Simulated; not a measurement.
Ionisation ladder of rhenium, from Re22+ to Re43+. Each ion is in the ground configuration listed by NIST, and IE = E(next ion) - E(this ion). All-electron calculation, non-relativistic Kohn-Sham, LDA (Slater exchange, Perdew-Wang correlation), spin-unpolarised, spherical densities, point nucleus; relativity is left out, which matters for an element this heavy. Program: a radial shooting solver on a logarithmic mesh with Libxc functionals.

| species | configuration | IE, Delta-SCF (eV) | -e(HOMO) (eV) | HOMO | IE, NIST (eV) | kind | error (eV) |
|---|---|---|---|---|---|---|---|
| Re22+ | [Kr] 4d10 4f7 | 651.53 | 628.39 | 4f | 670 | theory | -18.5 |
| Re23+ | [Kr] 4d10 4f6 | 698.57 | 674.86 | 4f | 720 | theory | -21.4 |
| Re24+ | [Kr] 4d10 4f5 | 746.77 | 722.48 | 4f | 760 | theory | -13.2 |
| Re25+ | [Kr] 4d10 4f4 | 796.10 | 771.25 | 4f | 810 | theory | -13.9 |
| Re26+ | [Kr] 4d10 4f3 | 846.55 | 821.14 | 4f | 860 | theory | -13.5 |
| Re27+ | [Kr] 4d10 4f2 | 898.09 | 872.14 | 4f | 910 | theory | -11.9 |
| Re28+ | [Kr] 4d10 4f1 | 950.71 | 924.22 | 4f | 953 | theory | -2.3 |
| Re29+ | [Kr] 4d10 | 1203.5 | 1178.1 | 4d | 1194 | theory | +9.5 |
| Re30+ | [Kr] 4d9 | 1254.7 | 1229.0 | 4d | 1242 | theory | +12.7 |
| Re31+ | [Kr] 4d8 | 1306.5 | 1280.5 | 4d | 1294 | theory | +12.5 |
| Re32+ | [Kr] 4d7 | 1359.0 | 1332.6 | 4d | 1349 | theory | +10.0 |
| Re33+ | [Kr] 4d6 | 1412.0 | 1385.4 | 4d | 1402 | theory | +10.0 |
| Re34+ | [Kr] 4d5 | 1465.5 | 1438.7 | 4d | 1454 | theory | +11.5 |
| Re35+ | [Kr] 4d4 | 1519.7 | 1492.5 | 4d | 1530 | theory | -10.3 |
| Re36+ | [Kr] 4d3 | 1574.4 | 1547.0 | 4d | 1583 | theory | -8.6 |
| Re37+ | [Kr] 4d2 | 1629.7 | 1602.0 | 4d | 1641 | theory | -11.3 |
| Re38+ | [Kr] 4d1 | 1685.5 | 1657.5 | 4d | 1696 | theory | -10.5 |
| Re39+ | [Kr] | 1893.9 | 1866.5 | 4p | 1912 | theory | -18.1 |
| Re40+ | [Ar] 3d10 4s2 4p5 | 1948.9 | 1921.3 | 4p | 1966 | theory | -17.1 |
| Re41+ | [Ar] 3d10 4s2 4p4 | 2004.2 | 1976.5 | 4p | 2025 | theory | -20.8 |
| Re42+ | [Ar] 3d10 4s2 4p3 | 2059.7 | 2031.9 | 4p | 2080 | theory | -20.3 |
| Re43+ | [Ar] 3d10 4s2 4p2 | 2115.4 | 2087.5 | 4p | 2240 | theory | -124.6 |

Reference values: NIST Atomic Spectra Database (exp. = measured, semi-emp. = semi-empirical, theory = theoretical value adopted there). The ionisation energy per charge of the ion left behind rises most, in proportion, at Re29+ ([Kr] 4d10), from 32.783 to 40.117 eV. Relativity is left out here, which matters for elements this heavy. Spin polarisation and multiplet splitting are left out, so open shells lie too high by an amount that depends on their filling.

Beside tabulated values, note that spin-unpolarised runs miss the spin-polarisation part of the exchange energy of open shells.

Time and hardware: 23 timed runs behind this took 0.05 to 0.08 s of wall time each (median 0.06 s), on one thread (processor not recorded).
